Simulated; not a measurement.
Spin polarisation of the 5f2 shell in Pa3+. Start: [Rn] 5f(up 1, down 1); electrons of 5f are moved from spin down to spin up, other shells keep equal spins. All-electron calculation, scalar-relativistic Kohn-Sham, SCAN, spin-polarised, spherical densities, finite nucleus; meta-GGA in the generalised Kohn-Sham scheme; Fermi nuclear charge, rms radius of each element as measured or else 0.836 A^(1/3) + 0.57 fm. Program: a radial shooting solver on a logarithmic mesh with Libxc functionals.

moment (Bohr magnetons),E - E(0) (eV),e(5f up) (eV),e(5f down) (eV),6p down minus up (eV)
0,0.000,-23.760,-23.760,0.000
0.5,-0.055,-23.977,-23.537,0.139
1,-0.219,-24.183,-23.309,0.285
1.5,-0.491,-24.379,-23.077,0.441

At moment 1.5 the spin-polarisation energy is -0.491 eV and the 5f exchange splitting 1.302 eV, that is 0.868 eV per Bohr magneton; E = -I m^2/4 would give I = 0.874 eV.

Run times: 5 timed runs behind this needed 0.33 to 0.39 s of wall time each (median 0.36 s), on one thread (processor not recorded).
